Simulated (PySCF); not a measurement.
A species of formula C3H8GeSi has this rotational fingerprint, computed with PBE0-D3(BJ)/def2-SVP geometry optimisation, gas phase (PySCF 2.14.0):

| Quantity | Value |
| --- | --- |
| Rotational constants | A = 5498, B = 840.2, C = 745.4 MHz |
| Dipole components | \|μa\| = 1.54 D, \|μb\| = 0.73 D, \|μc\| = 0.00 D |
| Inertial defect | -15.40 u·Å² |
| κ | -0.96 |

Question: Which structure is it? (One computed conformer of each.)
A. `[GeH3][SiH2]C#CC`
B. `[CH:1]#[C:2][GeH2:3][CH2:4][SiH3:5]` with C2–Ge3–C4–Si5 60°
C. `C#[C][Ge@H]([CH3])[SiH3]`
D. `C[SiH2]C#[C][GeH3]`
E. `C#C[C@@H]([SiH3])[GeH3]`

Answer: A. It is CC#C[SiH2][GeH3], a near-prolate asymmetric top. The candidates at the same level (rigid rotor, commonest isotopes):

```tsv
SMILES	A (MHz)	B (MHz)	C (MHz)	μa (D)	μb (D)	μc (D)	Δ (u·Å²)	point group	rotor
CC#C[SiH2][GeH3]	5498	840.2	745.4	1.54	0.73	0.00	-15.40	near Cs	near-prolate asymmetric top
C#C[C@@H]([SiH3])[GeH3]	2796	1725	1134	0.32	0.17	0.37	-28.18	C1	asymmetric top
C[SiH2]C#[C][GeH3]	10716	618.4	595.4	0.06	0.76	0.00	-15.51	Cs	near-prolate asymmetric top
C#[C][Ge@H]([CH3])[SiH3]	3029	1906	1342	0.05	0.63	0.41	-55.51	C1	asymmetric top
C#[C][GeH2][CH2][SiH3]	3243	1596	1149	0.10	0.36	0.62	-32.65	C1	asymmetric top
```

`C[SiH2]C#[C][GeH3]` has A 95 % too high; `C#C[C@@H]([SiH3])[GeH3]` has B 105 % too high; `C#[C][GeH2][CH2][SiH3]` has B 90 % too high; `C#[C][Ge@H]([CH3])[SiH3]` has B 127 % too high. No structure here is proved a minimum.

Run times: 5 timed runs behind this (PBE0-D3(BJ)/def2-SVP geometry optimisation; inputs of 13 atoms) took 28 to 88 s of wall time each (median 55 s), on one thread of Arm Neoverse V1 or Arm Neoverse V2 (where recorded). Some hosts were shared with other jobs, which can slow a run.
